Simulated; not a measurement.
Ideal-gas functions of CH4AlBrSe (`C[Se][AlH][Br]`) at 500 K and 1 bar, from a frequency run at PBE0-D4/def2-TZVP.

Molar mass 201.89 g/mol, point group Cs (symmetry number 1), electronic degeneracy 1, moments of inertia 97.86, 645.55, 740.199 u Å². Harmonic wavenumbers (cm⁻¹, unscaled): 46, 88, 99, 178, 348, 434, 459, 603, 619, 927, 932, 1310, 1465, 1468, 1977, 3083, 3187, 3190.

Use S(trans) = R[1.5 ln M + 2.5 ln T − 1.1517]; rotational temperatures θ = 24.2544 K / I; S(rot) = R[ln(√π/σ · √(T³/θAθBθC)) + 1.5]; for each mode x = 1.438777 ν̃/T, S = R[x/(eˣ − 1) − ln(1 − e⁻ˣ)] and H = RT x/(eˣ − 1); 1 cm⁻¹ = 0.0119627 kJ/mol; R = 8.31446 J/(mol·K).

Question: By hand: the entropy, in J/(mol·K).

Answer: Translation 185.8. Rotation: θ = 0.2478, 0.0376, 0.0328 K, giving 128.4. Vibration, mode by mode: 25.13, 19.76, 18.78, 13.97, 8.64, 6.99, 6.58, 4.70, 4.53, 2.25, 2.23, 0.93, 0.65, 0.64, 0.19, 0.01, 0.01, 0.01, in all 116.0. Electronic 0.0. Sum 430.2 J/(mol·K).

Question: By hand: H − E and G − E in kJ/mol, counted from the electronic energy.

Answer: Zero-point energy ½ × 20413 × 0.0119627 = 122.1; thermal vibration 26.5; translation, rotation and pV give 4 RT = 16.6. H − E = 165.2 kJ/mol, and G − E = 165.2 − 500 × 430.2/1000 = -49.9 kJ/mol.

Vibration gives 27 % of the entropy, 63.7 J/(mol·K) of it from the modes under 150 cm⁻¹: soft modes count most, and the harmonic formula is weakest for them. The sum counts one conformer and one mirror image; others add a mixing term.

Wall-clock times of runs on this molecule (8 atoms): PBE0-D4/def2-TZVP relaxation, 81 s; PBE0-D4/def2-TZVP vibrational analysis, 2.4 min. They ran on 4 threads of Arm Neoverse V2. The hosts were shared, and the program was a development build.
